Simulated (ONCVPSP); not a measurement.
# Configuration tests for indium (In) (ONCV)

In (Z = 49), optimised norm-conserving Vanderbilt (ONCV), made with ONCVPSP 4.0.1 (PBE, scalar-relativistic). Core [Ar] 3d10, reference 4s2 4p6 4d10 5s2 5p1. Waves: 4s+5s: rc 1.30 bohr, ncon 4, nbas 7, qcut 8.2 1/bohr, 2 projectors; 4p+5p: rc 1.80 bohr, ncon 3, nbas 7, qcut 7.8 1/bohr, 2 projectors; 4d: rc 1.30 bohr, ncon 3, nbas 8, qcut 14 1/bohr, local. Local part: the d channel. Core correction: Teter function, fcfact 1.75, rcfact 1.75.

Energies are relative to the spin-unpolarised reference configuration 4s2 4p6 4d10 5s2 5p1; without spin polarisation the order of configurations can differ from experiment. Not all tests gave a result: 1 of 4 tests not solved or not reliable.

```
valence configuration  charge  ΔE all-electron (eV)  error AE − PS (meV)
 4s2 4p6 4d10 5s2 5p0      +1                 5.363                 -1.2
 4s2 4p6 4d10 5s1 5p0      +2                24.599                 -5.4
  4s2 4p6 4d9 5s2 5p2       0                18.306                 -0.7
```

The ONCVPSP run behind this took 2.5 s (wall time) on one thread (processor not recorded).
